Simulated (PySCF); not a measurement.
## [Er(MeCOO)]2+ at several levels of theory

Computed with PySCF 2.14.0 (density fitting, no spin-orbit coupling) at the geometry relaxed with TPSS:

```xyz
8
[Er(MeCOO)]2+ (singlet in the valence; each metal's 4f electrons, 11 of them, lie in its core potential, out of spins and levels)
Er    0.0198    0.0000   -0.4566
O     1.0900    0.0000    1.3294
O    -1.1033    0.0000    1.3040
C    -0.0182    0.0000    2.0537
C    -0.0285    0.0000    3.5164
H    -1.0541    0.0000    3.9113
H     0.5471   -0.8803    3.8744
H     0.5471    0.8803    3.8744
```

```tsv
level	basis	state	HOMO (eV)	gap (eV)	charge on Er1 (e)	population of f-type functions on Er1 (polarisation alone where 4f lies in the core)	dipole about the centre of mass (D)	largest force component (eV/Å)
TPSS	Er lcecp-1-SVP with ECP57, O def2-SVP, C def2-SVP, H def2-SVP	singlet	-18.08	4.18	1.79	0.05	1.02	0.01
TPSSh	the same	singlet	-18.70	5.11	1.83	0.05	1.30	0.43
BLYP	the same	singlet	-17.90	3.65	1.72	0.05	0.69	0.36
CAM-B3LYP	the same	singlet	-20.93	8.37	1.84	0.05	1.75	1.11
TPSS	Er lcecp-1-TZVP with ECP57, O def2-TZVP, C def2-TZVP, H def2-TZVP	singlet	-17.97	4.23	1.95	0.05	1.00	0.47
```

In the lcecp rows the 4f levels are missing from HOMO and gap, and the state counts the valence alone.

Charges are Mulliken's, which hang on the basis. The relaxation used the grid (50, 194), these runs (75, 302) or, all-electron (x2c bases, spin-free X2C Hamiltonian), (99, 590).

Task: What does wB97X with Er lcecp-1-SVP with ECP57, O def2-SVP, C def2-SVP, H def2-SVP give here?

Result: state singlet, HOMO (eV) -21.87, gap (eV) 10.92, charge on Er1 (e) 1.89, population of f-type functions on Er1 (polarisation alone where 4f lies in the core) 0.05, dipole about the centre of mass (D) 2.13, largest force component (eV/Å) 1.06. Time: 11 s on 2 threads of Arm Neoverse V1, on a shared host, from an already converged density.

In the first row's basis the gap widens with exact exchange: 3.7 to 4.2 eV for BLYP, TPSS (none); 5.1 eV for TPSSh (a fixed share); 8.4 to 10.9 eV for CAM-B3LYP, wB97X (rising or full at long range).

No frequency check is given that shows the relaxed geometry to be a minimum. An lcecp potential fixes the number of 4f electrons, so in runs with it no electron can move into or out of that shell.
